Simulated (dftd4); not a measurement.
C5H5Ga, charge -1, doublet, at the geometry of the source list (a state made from the parent by changing its charge; the spin is typed, not shown lowest); D4 for r2scan (dftd4 4.2.0).

Input for dftd4:
```
$ dftd4 mol.xyz --func r2scan --charge -1 --json dftd4.json --noedisp

# file mol.xyz
11

Ga     1.42990000     0.14580000    -1.47340000
C      0.37520000    -1.04230000     0.47950000
C     -0.63310000    -0.90140000    -0.49070000
C     -0.91530000     0.47000000    -0.62950000
C     -0.07870000     1.17680000     0.25240000
C      0.72060000     0.24230000     0.93610000
H      0.73780000    -1.97490000     0.88300000
H     -1.18310000    -1.70640000    -0.95230000
H     -1.71480000     0.89110000    -1.21850000
H     -0.12440000     2.23480000     0.45780000
H      1.38590000     0.46420000     1.75560000
```

### Question
Write the output that dftd4 gives for this input, abridged.

### Answer

```
                    ____  _____ _____     ____  _  _
      -------------|  _ \|  ___|_   _|---|  _ \| || |------------
     |             | | | | |_    | | ___ | | | | || |_           |
     |             | |_| |  _|   | ||___|| |_| |__   _|          |
     |             |____/|_|     |_|     |____/   |_|            |
     |             ===================================           |
     |            E. Caldeweyher, S. Ehlert & S. Grimme          |
     |          Mulliken Center for Theoretical Chemistry        |
     |                    University of Bonn                     |
      -----------------------------------------------------------

Rational (Becke-Johnson) damping: r2scan-D4-ATM
---------------------
  s6         1.0000
  s8         0.6019
  s9         1.0000
  a1         0.5156
  a2         5.7734
 alp        16.0000
--------------------

Dispersion energy:      -3.0598954896339E-03 Eh

[Info] JSON dump of results written to 'dftd4.json'
```
